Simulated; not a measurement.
Kinetic energies: the exact non-interacting value of the Kohn-Sham orbitals and orbital-free approximations, in hartree. Species: Am+ [Rn] 5f7 7s1; Ca+ [Ar] 4s1; Lr+ [Rn] 5f14 7s2; Pm54+ [He] 2s2 2p3. Calculated with a radial shooting solver on a logarithmic mesh with Libxc functionals: non-relativistic Kohn-Sham, r2SCAN, spin-polarised, spherical densities, point nucleus; meta-GGA in the generalised Kohn-Sham scheme. Every spin shell is full or empty, so the densities are truly spherical. Functionals are evaluated on that one density, not self-consistently.

| functional | Am+ | Ca+ | Lr+ | Pm54+ |
|---|---|---|---|---|
| exact | 27695.4 | 676.663 | 33557.3 | 5785.88 |
| Thomas-Fermi | 26491 | 629.85 | 32135 | 5328.4 |
| TF + vW | 35748 | 1013.7 | 43046 | 9215.5 |
| TF + vW/5 | 28343 | 706.62 | 34317 | 6105.8 |
| revAPBEK | 27749 | 680.35 | 33618 | 5814.1 |
| Perdew 92 | 27522 | 672.59 | 33350 | 5761.2 |
| LKT | 31834 | 866.25 | 38420 | 7866.7 |
| PG1 | 30917 | 829.03 | 37340 | 7527.8 |
| Ernzerhof | 27573 | 676.10 | 33409 | 5832.1 |

Timing: 4 timed runs behind this took 0.13 to 0.48 s of wall time each, on one thread (processor not recorded).
